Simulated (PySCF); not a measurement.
PySCF input file for CH₁₂N₂Si₃, SMILES N[Si]([SiH2][SiH3])(C)N, PBE/def2-TZVP. The structure is a stationary point at PBE0-D3(BJ)/def2-SVP. The structure was generated by enumeration, and PubChem lists no compound with its InChIKey, so it may never have been made. The values are those of a single conformer.

```python
import numpy as np
from pyscf import gto, scf, dft, lo
from pyscf.data import radii

mol = gto.M(
    atom='''
    C    -1.39759784   -1.28732188   -1.36388579
    Si   -1.14245605   -0.07475956    0.04227735
    N    -0.81769323   -0.90284095    1.52922740
    N    -2.60677555    0.86094546    0.12476758
    Si    0.86038680    1.11679504   -0.32682300
    Si    2.64928757   -0.32899377    0.12616416
    H    -2.26818059   -1.93202694   -1.16075438
    H    -1.57194474   -0.77118131   -2.32111774
    H    -0.51300974   -1.93178524   -1.47801382
    H    -0.18548047   -0.50763097    2.21485842
    H    -1.54439429   -1.45150875    1.97792774
    H    -3.09037772    1.09401486   -0.73627046
    H    -2.67083261    1.63088229    0.78244829
    H     0.98342545    2.31802782    0.56619147
    H     0.95619891    1.60293762   -1.74276900
    H     2.48193895   -1.59694834   -0.65130132
    H     3.98631607    0.25408875   -0.21199688
    H     2.65215314   -0.67425377    1.58348866
    ''',
    basis='def2-TZVP',
    charge=0,
    spin=0,
    max_memory=1600,
    verbose=4,
)
mf = dft.RKS(mol, xc='pbe').density_fit(auxbasis='def2-universal-jkfit')
mf.grids.level = 3
mf.conv_tol = 1e-10
mf.max_cycle = 100
mf.kernel()
mf.analyze()

dm = mf.make_rdm1()
dma, dmb = (dm[0], dm[1]) if dm.ndim == 3 else (dm / 2, dm / 2)
S, Zs, sl = mol.intor('int1e_ovlp'), mol.atom_charges(), mol.aoslice_by_atom()[:, 2:]
def atom_sum(d, blocks=sl):
    return np.array([d[p0:p1].sum() for p0, p1 in blocks])
pop = {'Mulliken': (atom_sum(np.diag(dma @ S)), atom_sum(np.diag(dmb @ S)))}
for name, c in (('lowdin', lo.orth_ao(mol, 'lowdin', pre_orth_ao=None)), ('meta_lowdin', lo.orth_ao(mol, 'meta_lowdin'))):
    c = S @ c
    pop[name] = (atom_sum(np.diag(c.T @ dma @ c)), atom_sum(np.diag(c.T @ dmb @ c)))
orbo = mf.mo_coeff[:, mf.mo_occ > 0]
c = S @ lo.vec_lowdin(lo.iao.iao(mol, orbo), S)
ref = lo.iao.reference_mol(mol).aoslice_by_atom()[:, 2:]
pop['IAO'] = (atom_sum(np.diag(c.T @ dma @ c), ref), atom_sum(np.diag(c.T @ dmb @ c), ref))
for name, (a, b) in pop.items():
    print(name, 'charges', (Zs - a - b).round(4), 'spin', (a - b).round(4))
PS, RS = (dma + dmb) @ S, (dma - dmb) @ S
mayer = np.array([[(PS[a:b, c:d] * PS[c:d, a:b].T + RS[a:b, c:d] * RS[c:d, a:b].T).sum() for c, d in sl] for a, b in sl])
c = S @ lo.orth_ao(mol, 'lowdin', pre_orth_ao=None)
wa, wb = c.T @ dma @ c, c.T @ dmb @ c
wiberg = np.array([[2 * (wa[a:b, e:f]**2 + wb[a:b, e:f]**2).sum() for e, f in sl] for a, b in sl])
for i in range(mol.natm):
    for j in range(i):
        if max(mayer[i, j], wiberg[i, j]) > 0.1:
            print(f'bond order {mol.atom_symbol(j)}{j + 1}-{mol.atom_symbol(i)}{i + 1}: Mayer {mayer[i, j]:.3f}, Wiberg (Lowdin) {wiberg[i, j]:.3f}')
# multipoles about the centre of nuclear charge
Zn = np.array([gto.charge(mol.atom_pure_symbol(i)) for i in range(mol.natm)])
O = Zn @ mol.atom_coords() / Zn.sum()
R = mol.atom_coords() - O
with mol.with_common_orig(O):
    r, rr = mol.intor('int1e_r'), mol.intor('int1e_rr').reshape(3, 3, mol.nao, mol.nao)
dip = (Zs @ R - np.einsum('xij,ij->x', r, dma + dmb)) * 2.541746473
q2 = np.einsum('a,ax,ay->xy', Zs, R, R) - np.einsum('xyij,ij->xy', rr, dma + dmb)
quad = (1.5 * q2 - 0.5 * np.trace(q2) * np.eye(3)) * 1.3450342
print('dipole / D', dip.round(4), 'traceless quadrupole (Buckingham) / D A', quad.round(4))
# charges fitted to the electrostatic potential on shells of 1.4 to 2.0 van der Waals radii
rv = radii.VDW[Zn]
leb = dft.LebedevGrid.MakeAngularGrid(50)[:, :3]
pts = np.vstack([p for s in (1.4, 1.6, 1.8, 2.0) for i in range(mol.natm) for p in [mol.atom_coord(i) + s * rv[i] * leb]
                 for p in [p[(np.linalg.norm(p[:, None] - mol.atom_coords(), axis=2) >= s * rv - 1e-6).all(1)]]])
A = 1 / np.linalg.norm(pts[:, None] - mol.atom_coords(), axis=2)
V = A @ Zs - np.hstack([np.einsum('gij,ij->g', mol.intor('int1e_grids', grids=p), dma + dmb) for p in np.array_split(pts, 40)])
n = mol.natm
esp = np.linalg.solve(np.block([[A.T @ A, np.ones((n, 1))], [np.ones((1, n)), np.zeros((1, 1))]]), np.r_[A.T @ V, mol.charge])[:n]
print('ESP charges', esp.round(4))
```

Log of the run:

```
[...]
pop of  0 C 3py           0.00256
pop of  0 C 3pz           0.00173
pop of  0 C 4px           0.00051
pop of  0 C 4py           0.00026
pop of  0 C 4pz           0.00057
pop of  0 C 3dxy          0.00080
pop of  0 C 3dyz          0.00124
pop of  0 C 3dz^2         0.00051
pop of  0 C 3dxz          0.00039
pop of  0 C 3dx2-y2       0.00071
pop of  0 C 4dxy          0.00046
pop of  0 C 4dyz          0.00015
pop of  0 C 4dz^2         0.00057
pop of  0 C 4dxz          0.00020
pop of  0 C 4dx2-y2       0.00012
pop of  0 C 4f-3          0.00072
pop of  0 C 4f-2          0.00028
pop of  0 C 4f-1          0.00104
pop of  0 C 4f+0          0.00012
pop of  0 C 4f+1          0.00007
pop of  0 C 4f+2          0.00005
pop of  0 C 4f+3          0.00003
pop of  1 Si 1s           1.99998
pop of  1 Si 2s           1.99958
pop of  1 Si 3s           0.96796
pop of  1 Si 4s           0.00250
pop of  1 Si 5s           0.00036
pop of  1 Si 2px          1.99979
pop of  1 Si 2py          1.99979
pop of  1 Si 2pz          1.99979
pop of  1 Si 3px          0.71109
pop of  1 Si 3py          0.71772
pop of  1 Si 3pz          0.63613
pop of  1 Si 4px          0.00758
pop of  1 Si 4py          0.00841
pop of  1 Si 4pz          0.00587
pop of  1 Si 5px          0.00115
pop of  1 Si 5py          0.00109
pop of  1 Si 5pz          0.00134
pop of  1 Si 6px          0.00014
pop of  1 Si 6py          0.00015
pop of  1 Si 6pz          0.00019
pop of  1 Si 3dxy         0.01204
pop of  1 Si 3dyz         0.00815
pop of  1 Si 3dz^2        0.01270
pop of  1 Si 3dxz         0.00554
pop of  1 Si 3dx2-y2      0.01259
pop of  1 Si 4dxy         0.00256
pop of  1 Si 4dyz         0.00232
pop of  1 Si 4dz^2        0.00240
pop of  1 Si 4dxz         0.00158
pop of  1 Si 4dx2-y2      0.00166
pop of  1 Si 4f-3         0.00078
pop of  1 Si 4f-2         0.00038
pop of  1 Si 4f-1         0.00088
pop of  1 Si 4f+0         0.00043
pop of  1 Si 4f+1         0.00029
pop of  1 Si 4f+2         0.00026
pop of  1 Si 4f+3         0.00032
pop of  2 N 1s            1.99989
pop of  2 N 2s            1.33824
pop of  2 N 3s            0.00252
pop of  2 N 4s            0.00198
pop of  2 N 5s            0.00016
pop of  2 N 2px           1.41757
pop of  2 N 2py           1.54694
pop of  2 N 2pz           1.37115
pop of  2 N 3px           0.00989
pop of  2 N 3py           0.01574
pop of  2 N 3pz           0.00374
pop of  2 N 4px           0.00090
pop of  2 N 4py           0.00110
pop of  2 N 4pz           0.00072
pop of  2 N 3dxy          0.00187
pop of  2 N 3dyz          0.00171
pop of  2 N 3dz^2         0.00073
pop of  2 N 3dxz          0.00100
pop of  2 N 3dx2-y2       0.00067
pop of  2 N 4dxy          0.00010
pop of  2 N 4dyz          0.00023
pop of  2 N 4dz^2         0.00020
pop of  2 N 4dxz          0.00024
pop of  2 N 4dx2-y2       0.00014
pop of  2 N 4f-3          0.00025
pop of  2 N 4f-2          0.00071
pop of  2 N 4f-1          0.00035
pop of  2 N 4f+0          0.00026
pop of  2 N 4f+1          0.00019
pop of  2 N 4f+2          0.00019
pop of  2 N 4f+3          0.00012
pop of  3 N 1s            1.99989
pop of  3 N 2s            1.35719
pop of  3 N 3s            0.00312
pop of  3 N 4s            0.00231
pop of  3 N 5s            0.00020
pop of  3 N 2px           1.51608
pop of  3 N 2py           1.49308
pop of  3 N 2pz           1.31226
pop of  3 N 3px           0.01449
pop of  3 N 3py           0.01123
pop of  3 N 3pz           0.00572
pop of  3 N 4px           0.00147
pop of  3 N 4py           0.00092
pop of  3 N 4pz           0.00058
pop of  3 N 3dxy          0.00192
pop of  3 N 3dyz          0.00152
pop of  3 N 3dz^2         0.00118
pop of  3 N 3dxz          0.00094
pop of  3 N 3dx2-y2       0.00117
pop of  3 N 4dxy          0.00025
pop of  3 N 4dyz          0.00009
pop of  3 N 4dz^2         0.00009
pop of  3 N 4dxz          0.00029
pop of  3 N 4dx2-y2       0.00020
pop of  3 N 4f-3          0.00038
pop of  3 N 4f-2          0.00024
pop of  3 N 4f-1          0.00032
pop of  3 N 4f+0          0.00012
pop of  3 N 4f+1          0.00040
pop of  3 N 4f+2          0.00032
pop of  3 N 4f+3          0.00017
pop of  4 Si 1s           1.99998
pop of  4 Si 2s           1.99956
pop of  4 Si 3s           1.17066
pop of  4 Si 4s           0.00199
pop of  4 Si 5s           0.00027
pop of  4 Si 2px          1.99978
pop of  4 Si 2py          1.99978
pop of  4 Si 2pz          1.99978
pop of  4 Si 3px          0.97347
pop of  4 Si 3py          0.92573
pop of  4 Si 3pz          0.88461
pop of  4 Si 4px          0.00512
pop of  4 Si 4py          0.00553
pop of  4 Si 4pz          0.00466
pop of  4 Si 5px          0.00059
pop of  4 Si 5py          0.00029
pop of  4 Si 5pz          0.00045
pop of  4 Si 6px          0.00004
pop of  4 Si 6py          0.00006
pop of  4 Si 6pz          0.00007
pop of  4 Si 3dxy         0.00747
pop of  4 Si 3dyz         0.00520
pop of  4 Si 3dz^2        0.00650
pop of  4 Si 3dxz         0.00093
pop of  4 Si 3dx2-y2      0.00192
pop of  4 Si 4dxy         0.00054
pop of  4 Si 4dyz         0.00199
pop of  4 Si 4dz^2        0.00127
pop of  4 Si 4dxz         0.00045
pop of  4 Si 4dx2-y2      0.00150
pop of  4 Si 4f-3         0.00113
pop of  4 Si 4f-2         0.00010
pop of  4 Si 4f-1         0.00069
pop of  4 Si 4f+0         0.00069
pop of  4 Si 4f+1         0.00014
pop of  4 Si 4f+2         0.00025
pop of  4 Si 4f+3         0.00025
pop of  5 Si 1s           1.99998
pop of  5 Si 2s           1.99956
pop of  5 Si 3s           1.13779
pop of  5 Si 4s           0.00292
pop of  5 Si 5s           0.00023
pop of  5 Si 2px          1.99978
pop of  5 Si 2py          1.99978
pop of  5 Si 2pz          1.99978
pop of  5 Si 3px          0.88927
pop of  5 Si 3py          0.88471
pop of  5 Si 3pz          0.86408
pop of  5 Si 4px          0.00646
pop of  5 Si 4py          0.00720
pop of  5 Si 4pz          0.00700
pop of  5 Si 5px          0.00039
pop of  5 Si 5py          0.00034
pop of  5 Si 5pz          0.00042
pop of  5 Si 6px          0.00007
pop of  5 Si 6py          0.00006
pop of  5 Si 6pz          0.00007
pop of  5 Si 3dxy         0.00616
pop of  5 Si 3dyz         0.00400
pop of  5 Si 3dz^2        0.00651
pop of  5 Si 3dxz         0.00163
pop of  5 Si 3dx2-y2      0.00306
pop of  5 Si 4dxy         0.00076
pop of  5 Si 4dyz         0.00123
pop of  5 Si 4dz^2        0.00150
pop of  5 Si 4dxz         0.00052
pop of  5 Si 4dx2-y2      0.00202
pop of  5 Si 4f-3         0.00089
pop of  5 Si 4f-2         0.00009
pop of  5 Si 4f-1         0.00034
pop of  5 Si 4f+0         0.00083
pop of  5 Si 4f+1         0.00005
pop of  5 Si 4f+2         0.00018
pop of  5 Si 4f+3         0.00020
pop of  6 H 1s            0.86247
pop of  6 H 2s            0.00413
pop of  6 H 3s            0.00236
pop of  6 H 2px           0.00032
pop of  6 H 2py           0.00026
pop of  6 H 2pz           0.00012
pop of  7 H 1s            0.86476
pop of  7 H 2s            0.00331
pop of  7 H 3s            0.00228
pop of  7 H 2px           0.00005
pop of  7 H 2py           0.00020
pop of  7 H 2pz           0.00050
pop of  8 H 1s            0.85632
pop of  8 H 2s            0.00350
pop of  8 H 3s            0.00241
pop of  8 H 2px           0.00034
pop of  8 H 2py           0.00025
pop of  8 H 2pz           0.00008
pop of  9 H 1s            0.75167
pop of  9 H 2s            0.00468
pop of  9 H 3s            0.00401
pop of  9 H 2px           0.00093
pop of  9 H 2py           0.00113
pop of  9 H 2pz           0.00048
pop of  10 H 1s           0.75607
pop of  10 H 2s           0.00532
pop of  10 H 3s           0.00399
pop of  10 H 2px          0.00084
pop of  10 H 2py          0.00112
pop of  10 H 2pz          0.00036
pop of  11 H 1s           0.75474
pop of  11 H 2s           0.00474
pop of  11 H 3s           0.00390
pop of  11 H 2px          0.00111
pop of  11 H 2py          0.00073
pop of  11 H 2pz          0.00067
pop of  12 H 1s           0.75598
pop of  12 H 2s           0.00502
pop of  12 H 3s           0.00393
pop of  12 H 2px          0.00089
pop of  12 H 2py          0.00092
pop of  12 H 2pz          0.00060
pop of  13 H 1s           1.05252
pop of  13 H 2s           0.00270
pop of  13 H 3s           0.00045
pop of  13 H 2px          0.00005
pop of  13 H 2py          0.00159
pop of  13 H 2pz          0.00087
pop of  14 H 1s           1.04829
pop of  14 H 2s           0.00274
pop of  14 H 3s           0.00038
pop of  14 H 2px          0.00003
pop of  14 H 2py          0.00027
pop of  14 H 2pz          0.00219
pop of  15 H 1s           1.05782
pop of  15 H 2s           0.00281
pop of  15 H 3s           0.00049
pop of  15 H 2px          0.00005
pop of  15 H 2py          0.00209
pop of  15 H 2pz          0.00076
pop of  16 H 1s           1.05878
pop of  16 H 2s           0.00314
pop of  16 H 3s           0.00055
pop of  16 H 2px          0.00229
pop of  16 H 2py          0.00048
pop of  16 H 2pz          0.00016
pop of  17 H 1s           1.06107
pop of  17 H 2s           0.00285
pop of  17 H 3s           0.00048
pop of  17 H 2px          0.00002
pop of  17 H 2py          0.00018
pop of  17 H 2pz          0.00268
 [note: PySCF takes these on meta-Lowdin orbitals]
 ** Mulliken atomic charges  **
charge of    0C =     -0.61725
charge of    1Si =      0.87447
charge of    2N =     -0.71950
charge of    3N =     -0.72815
charge of    4Si =     -0.00343
charge of    5Si =      0.17012
charge of    6H =      0.13035
charge of    7H =      0.12891
charge of    8H =      0.13709
charge of    9H =      0.23711
charge of   10H =      0.23229
charge of   11H =      0.23411
charge of   12H =      0.23266
charge of   13H =     -0.05818
charge of   14H =     -0.05391
charge of   15H =     -0.06402
charge of   16H =     -0.06541
charge of   17H =     -0.06728
Dipole moment(X, Y, Z, Debye): -1.90815,  0.46868,  0.50137
Mulliken charges [-0.4498  0.4282 -0.5622 -0.5559 -0.0712  0.032   0.1301  0.1252  0.1388
  0.2314  0.2209  0.2195  0.2223 -0.021  -0.0184 -0.0204 -0.0203 -0.0293] spin [0. 0. 0. 0. 0. 0. 0. 0. 0. 0. 0. 0. 0. 0. 0. 0. 0. 0.]
lowdin charges [-0.4366 -0.0891 -0.2291 -0.2405  0.0352  0.0725  0.1322  0.1306  0.1353
  0.156   0.1537  0.1551  0.1524 -0.0197 -0.0172 -0.0281 -0.0324 -0.0303] spin [0. 0. 0. 0. 0. 0. 0. 0. 0. 0. 0. 0. 0. 0. 0. 0. 0. 0.]
meta_lowdin charges [-0.6172  0.8745 -0.7195 -0.7282 -0.0034  0.1701  0.1303  0.1289  0.1371
  0.2371  0.2323  0.2341  0.2327 -0.0582 -0.0539 -0.064  -0.0654 -0.0673] spin [0. 0. 0. 0. 0. 0. 0. 0. 0. 0. 0. 0. 0. 0. 0. 0. 0. 0.]
IAO charges [-0.7466  1.0346 -0.8417 -0.8513  0.0384  0.2543  0.1589  0.1568  0.1654
  0.2697  0.2648  0.2667  0.2656 -0.0816 -0.0773 -0.091  -0.0916 -0.0943] spin [0. 0. 0. 0. 0. 0. 0. 0. 0. 0. 0. 0. 0. 0. 0. 0. 0. 0.]
bond order C1-Si2: Mayer 0.971, Wiberg (Lowdin) 1.176
bond order Si2-N3: Mayer 1.184, Wiberg (Lowdin) 1.492
bond order Si2-N4: Mayer 1.150, Wiberg (Lowdin) 1.486
bond order Si2-Si5: Mayer 0.899, Wiberg (Lowdin) 0.997
bond order Si2-Si6: Mayer 0.020, Wiberg (Lowdin) 0.111
bond order Si5-Si6: Mayer 0.969, Wiberg (Lowdin) 1.191
bond order C1-H7: Mayer 0.940, Wiberg (Lowdin) 0.895
bond order C1-H8: Mayer 0.944, Wiberg (Lowdin) 0.900
bond order C1-H9: Mayer 0.950, Wiberg (Lowdin) 0.896
bond order N3-H10: Mayer 0.919, Wiberg (Lowdin) 0.952
bond order N3-H11: Mayer 0.912, Wiberg (Lowdin) 0.951
bond order N4-H12: Mayer 0.917, Wiberg (Lowdin) 0.953
bond order N4-H13: Mayer 0.921, Wiberg (Lowdin) 0.957
bond order Si5-H14: Mayer 0.922, Wiberg (Lowdin) 0.920
bond order Si5-H15: Mayer 0.929, Wiberg (Lowdin) 0.921
bond order Si6-H16: Mayer 0.936, Wiberg (Lowdin) 0.957
bond order Si6-H17: Mayer 0.935, Wiberg (Lowdin) 0.959
bond order Si6-H18: Mayer 0.933, Wiberg (Lowdin) 0.955
dipole / D [-1.9081  0.4687  0.5014] traceless quadrupole (Buckingham) / D A [[-3.2092 -2.424   0.9853]
 [-2.424  -1.4787 -0.1106]
 [ 0.9853 -0.1106  4.6879]]
ESP charges [-0.6062  0.9882 -1.093  -1.0176 -0.2203  0.2089  0.166   0.1273  0.1466
  0.3929  0.406   0.3644  0.3528 -0.0123 -0.0077 -0.0649 -0.0632 -0.0675]
```

The run converged.

Cost: about 50 core-seconds (a rough figure).
